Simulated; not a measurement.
Pulling on the P1–N2 bond in PN (multiplicity 1 held). Energies count from the point at 1.483 Å.


R- and RO- levels are restricted; in cc, def2 and unpolarised 6-31G sets they are followed outwards from rest. Unrestricted levels (U-) break spin symmetry where that is lower. Curves can end on different states.

Frozen-core correlation.

Run with an electronic-structure code.

### Question
One of these levels gives 78.15 kcal/mol for the energy at R = 5.931 Å. Which one is it?
A) R-CCSD/6-31G
B) R-HF/6-31G
C) R-CCSD(T)/6-31G
D) U-CCSD(T)/6-31G

### Answer
D, U-CCSD(T)/6-31G. The others give 459.62 (R-HF/6-31G), -10.19 (R-CCSD/6-31G), -173.48 (R-CCSD(T)/6-31G). The two restricted coupled-cluster curves have turned over and fallen below their energy at 1.483 Å, which is a failure of these methods on a closed-shell reference as the bond breaks, not the bond's true energy.

Doubts at one or more of the structures used: a restricted determinant that unrestricted orbitals would lower (R-HF/6-31G, R-CCSD/6-31G, R-CCSD(T)/6-31G); other coupled-cluster roots lie near (R-CCSD/6-31G, R-CCSD(T)/6-31G); T1 above 0.05 (R-CCSD/6-31G, R-CCSD(T)/6-31G, U-CCSD(T)/6-31G); a spin-contaminated determinant (U-CCSD(T)/6-31G).
